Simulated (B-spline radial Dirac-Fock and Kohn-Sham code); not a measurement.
# Magnetic form factor of the 4f shell of Fm⁵¹⁺

System: fermium as Fm⁵¹⁺, [Kr] 4d10 4f3.

Method: Dirac-Fock densities. Computed with a radial atomic solver. ⟨j_K⟩ is the integral of the 4f radial density with the spherical Bessel function j_K(4πsr), s = sin θ/λ.

Hund's rules give S = 3/2, L = 6, J = 9/2 for 4f3, so g = 0.727, and the dipole approximation is F = ⟨j0⟩ + C₂⟨j2⟩ with C₂ = (2 − g)/g = 1.750.

| s (Å⁻¹) | ⟨j0⟩ | ⟨j2⟩ | ⟨j4⟩ | ⟨j6⟩ | F (dipole) |
| --- | --- | --- | --- | --- | --- |
| 0 | 1.0000 | 0.0000 | 0.0000 | 0.0000 | 1.0000 |
| 0.05 | 0.9985 | 0.0006 | 0.0000 | 0.0000 | 0.9996 |
| 0.1 | 0.9941 | 0.0023 | 0.0000 | 0.0000 | 0.9982 |
| 0.15 | 0.9869 | 0.0052 | 0.0000 | 0.0000 | 0.9960 |
| 0.2 | 0.9767 | 0.0093 | 0.0000 | 0.0000 | 0.9929 |
| 0.25 | 0.9639 | 0.0143 | 0.0001 | 0.0000 | 0.9890 |
| 0.3 | 0.9484 | 0.0204 | 0.0002 | 0.0000 | 0.9841 |
| 0.35 | 0.9304 | 0.0274 | 0.0003 | 0.0000 | 0.9784 |
| 0.4 | 0.9100 | 0.0353 | 0.0005 | 0.0000 | 0.9718 |
| 0.45 | 0.8874 | 0.0440 | 0.0008 | 0.0000 | 0.9643 |
| 0.5 | 0.8627 | 0.0533 | 0.0012 | 0.0000 | 0.9560 |
| 0.6 | 0.8081 | 0.0735 | 0.0024 | 0.0000 | 0.9367 |
| 0.7 | 0.7476 | 0.0951 | 0.0042 | 0.0001 | 0.9141 |
| 0.8 | 0.6830 | 0.1173 | 0.0067 | 0.0002 | 0.8883 |
| 0.9 | 0.6159 | 0.1391 | 0.0102 | 0.0005 | 0.8594 |
| 1 | 0.5480 | 0.1598 | 0.0145 | 0.0008 | 0.8277 |
| 1.1 | 0.4806 | 0.1788 | 0.0198 | 0.0013 | 0.7935 |
| 1.2 | 0.4152 | 0.1953 | 0.0259 | 0.0021 | 0.7571 |
| 1.4 | 0.2944 | 0.2199 | 0.0403 | 0.0044 | 0.6791 |
| 1.6 | 0.1915 | 0.2319 | 0.0567 | 0.0081 | 0.5973 |

Radial moments of the shell: ⟨r²⟩ = 0.07977, ⟨r⁴⟩ = 0.009990, ⟨r⁶⟩ = 0.001812 in powers of bohr.
